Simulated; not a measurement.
Born–Oppenheimer molecular dynamics of F$_{4}$H$_{3}$HfN (9 atoms, charge 0, multiplicity 1). It starts at the highest image of a converged band. Of that band: Neighbouring images differ by up to 1.5 eV, so the band resolves the path poorly. A vibrational analysis at the climbing image gives one clearly imaginary mode, 279i cm⁻¹: a first-order saddle point.

Computed with an electronic-structure code, RHF/def2-SVP.

| Item | Value |
| --- | --- |
| ensemble | NVE (velocity Verlet) |
| time step | 0.5 fs |
| steps asked | 200 |
| starting velocities drawn for | 100 K |
| seed | 8277 |

Frames 5 fs apart, positions in Å, forces in eV/Å.

Velocities at 35.0 fs (Å/ps):

```
Hf 0.33 0.33 -0.17
F -3.74 -1.43 0.69
F 0.17 -2.26 1.02
F 0.68 -1.54 0.20
F -0.27 1.04 0.40
H -5.64 0.59 -0.01
N 1.33 1.33 -0.34
H -10.29 -3.95 -13.45
H -1.98 5.92 4.66
```

```xyz
9
Properties=species:S:1:pos:R:3:forces:R:3 time_fs=35.0 energy_less_start_eV=0.039 T=58
Hf -0.475 0.780 -0.320 0.39 -0.50 -0.27
F -1.379 -1.225 0.583 -0.38 0.11 0.09
F -1.497 0.191 -1.833 0.00 0.17 -0.17
F -1.310 1.624 1.166 -0.25 0.22 0.43
F 0.667 2.180 -0.944 -0.04 0.20 -0.18
H -0.468 -1.415 0.709 0.40 -0.24 0.06
N 1.019 -0.634 0.220 0.03 0.10 -0.07
H 1.735 -0.366 0.890 -0.18 -0.31 -0.41
H 1.442 -1.191 -0.522 0.03 0.25 0.52
9
Properties=species:S:1:pos:R:3:forces:R:3 time_fs=40.0 energy_less_start_eV=0.029 T=68
Hf -0.473 0.782 -0.321 0.31 -0.49 -0.24
F -1.398 -1.231 0.587 0.59 -0.04 0.18
F -1.496 0.181 -1.829 0.01 0.18 -0.17
F -1.309 1.618 1.170 -0.24 0.22 0.41
F 0.665 2.186 -0.943 -0.07 0.18 -0.18
H -0.473 -1.434 0.712 -0.45 0.03 -0.08
N 1.017 -0.626 0.215 0.00 0.17 0.32
H 1.752 -0.383 0.870 -0.22 -0.07 -0.08
H 1.459 -1.177 -0.499 0.08 -0.18 -0.17
9
Properties=species:S:1:pos:R:3:forces:R:3 time_fs=45.0 energy_less_start_eV=0.031 T=65
Hf -0.471 0.782 -0.322 0.34 -0.31 -0.08
F -1.414 -1.238 0.593 -0.40 0.15 0.03
F -1.495 0.173 -1.827 0.02 0.18 -0.15
F -1.310 1.615 1.179 -0.15 0.12 0.23
F 0.663 2.195 -0.945 -0.14 0.12 -0.15
H -0.521 -1.466 0.710 0.44 -0.20 0.10
N 1.015 -0.618 0.212 -0.12 -0.29 -0.44
H 1.745 -0.407 0.857 0.24 0.25 0.57
H 1.478 -1.181 -0.489 -0.24 -0.01 -0.10
9
Properties=species:S:1:pos:R:3:forces:R:3 time_fs=50.0 energy_less_start_eV=0.031 T=67
Hf -0.468 0.783 -0.324 0.19 -0.16 0.17
F -1.431 -1.243 0.600 0.39 -0.12 0.12
F -1.494 0.167 -1.827 0.05 0.18 -0.12
F -1.313 1.612 1.190 0.00 -0.02 -0.03
F 0.659 2.205 -0.948 -0.20 0.04 -0.12
H -0.538 -1.519 0.719 -0.37 0.21 -0.05
N 1.014 -0.613 0.206 0.72 -0.06 0.52
H 1.734 -0.398 0.912 -0.72 -0.24 -0.73
H 1.456 -1.193 -0.500 -0.05 0.18 0.24
9
Properties=species:S:1:pos:R:3:forces:R:3 time_fs=55.0 energy_less_start_eV=0.044 T=52
Hf -0.465 0.783 -0.325 0.09 0.01 0.35
F -1.446 -1.249 0.608 -0.31 0.08 0.02
F -1.492 0.164 -1.829 0.09 0.18 -0.06
F -1.316 1.610 1.202 0.14 -0.17 -0.27
F 0.652 2.216 -0.953 -0.26 -0.05 -0.09
H -0.580 -1.549 0.727 0.26 0.00 0.04
N 1.016 -0.609 0.203 -1.47 0.09 -0.60
H 1.668 -0.411 0.910 1.03 0.14 0.86
H 1.436 -1.189 -0.490 0.42 -0.29 -0.25
9
Properties=species:S:1:pos:R:3:forces:R:3 time_fs=60.0 energy_less_start_eV=0.043 T=53
Hf -0.462 0.783 -0.326 -0.08 0.17 0.39
F -1.463 -1.255 0.616 -0.10 0.05 0.04
F -1.489 0.163 -1.831 0.12 0.19 -0.02
F -1.318 1.606 1.210 0.22 -0.24 -0.41
F 0.642 2.226 -0.959 -0.27 -0.09 -0.06
H -0.598 -1.563 0.739 0.06 0.07 -0.01
N 1.007 -0.604 0.198 1.19 -0.44 0.49
H 1.692 -0.429 0.955 -0.80 -0.18 -0.92
H 1.477 -1.206 -0.486 -0.33 0.48 0.50
9
Properties=species:S:1:pos:R:3:forces:R:3 time_fs=65.0 energy_less_start_eV=0.043 T=53
Hf -0.459 0.783 -0.326 -0.23 0.19 0.34
F -1.481 -1.260 0.625 0.33 -0.02 0.08
F -1.484 0.164 -1.834 0.13 0.19 0.02
F -1.317 1.598 1.213 0.24 -0.24 -0.42
F 0.628 2.235 -0.966 -0.25 -0.10 -0.05
H -0.607 -1.560 0.747 -0.30 0.15 -0.08
N 1.005 -0.604 0.196 -0.80 0.02 -0.06
H 1.653 -0.458 0.926 0.62 0.34 0.99
H 1.491 -1.180 -0.447 0.26 -0.53 -0.80
9
Properties=species:S:1:pos:R:3:forces:R:3 time_fs=70.0 energy_less_start_eV=0.027 T=71
Hf -0.456 0.783 -0.326 -0.21 0.11 0.19
F -1.498 -1.264 0.635 -0.40 0.28 -0.05
F -1.478 0.168 -1.837 0.11 0.16 0.01
F -1.313 1.588 1.210 0.16 -0.16 -0.26
F 0.612 2.242 -0.973 -0.17 -0.05 -0.06
H -0.631 -1.543 0.746 0.47 -0.21 0.05
N 1.003 -0.608 0.196 0.90 -0.48 0.18
H 1.644 -0.443 0.980 -0.45 -0.17 -0.66
H 1.504 -1.188 -0.487 -0.41 0.51 0.61
9
Properties=species:S:1:pos:R:3:forces:R:3 time_fs=75.0 energy_less_start_eV=0.019 T=79
Hf -0.454 0.784 -0.325 -0.19 -0.11 0.03
F -1.515 -1.267 0.644 0.63 0.01 0.03
F -1.470 0.174 -1.839 0.07 0.12 -0.03
F -1.306 1.576 1.205 0.04 -0.02 -0.02
F 0.593 2.249 -0.982 -0.08 0.01 -0.08
H -0.627 -1.544 0.743 -0.46 0.10 -0.07
N 1.006 -0.616 0.199 -0.91 0.45 0.42
H 1.606 -0.443 0.982 0.35 -0.11 0.13
H 1.486 -1.155 -0.481 0.55 -0.46 -0.42
9
Properties=species:S:1:pos:R:3:forces:R:3 time_fs=80.0 energy_less_start_eV=0.008 T=91
Hf -0.451 0.785 -0.325 -0.02 -0.28 -0.13
F -1.529 -1.268 0.654 -0.07 0.24 -0.08
F -1.462 0.181 -1.842 0.00 0.07 -0.09
F -1.300 1.563 1.200 -0.12 0.14 0.25
F 0.573 2.256 -0.991 0.00 0.08 -0.09
H -0.656 -1.551 0.734 0.25 -0.17 0.04
N 1.000 -0.621 0.205 0.26 -0.33 -0.35
H 1.620 -0.470 0.984 0.03 -0.03 0.06
H 1.526 -1.158 -0.486 -0.33 0.29 0.39
9
Properties=species:S:1:pos:R:3:forces:R:3 time_fs=85.0 energy_less_start_eV=0.017 T=81
Hf -0.449 0.785 -0.324 0.10 -0.42 -0.18
F -1.541 -1.266 0.662 0.19 0.13 -0.09
F -1.453 0.189 -1.846 -0.06 0.02 -0.13
F -1.295 1.553 1.197 -0.23 0.24 0.43
F 0.553 2.265 -1.001 0.05 0.11 -0.09
H -0.672 -1.578 0.729 -0.01 -0.02 0.03
N 0.996 -0.628 0.209 0.61 0.01 0.61
H 1.638 -0.507 0.995 -0.55 0.03 -0.32
H 1.538 -1.143 -0.464 -0.10 -0.11 -0.25
9
Properties=species:S:1:pos:R:3:forces:R:3 time_fs=90.0 energy_less_start_eV=0.017 T=82
Hf -0.447 0.784 -0.324 0.17 -0.49 -0.11
F -1.550 -1.263 0.670 0.45 -0.02 -0.09
F -1.445 0.198 -1.851 -0.08 -0.03 -0.14
F -1.293 1.545 1.200 -0.24 0.26 0.43
F 0.534 2.274 -1.012 0.07 0.08 -0.06
H -0.690 -1.610 0.730 -0.29 0.18 0.00
N 0.998 -0.637 0.218 -0.66 0.04 -0.70
H 1.593 -0.528 1.002 0.52 0.08 0.74
H 1.519 -1.141 -0.479 0.06 -0.09 -0.07
```

Of the whole run (100 fs, mean temperature of the second half 70 K): The conserved energy stayed within 0.092 meV per atom of its start (net change 0.073 meV per atom), so the integration is sound. A run of 0.1 ps of so small a system gives no equilibrium averages. The orbitals stay closed-shell, which can raise the energy where a bond breaks towards radicals; this wasn't checked here.

Run time: 5.7 min on 2 threads of AMD EPYC 7R43 64-Core Processor (Zen 3) (shared host), peak memory 0.27 GiB.
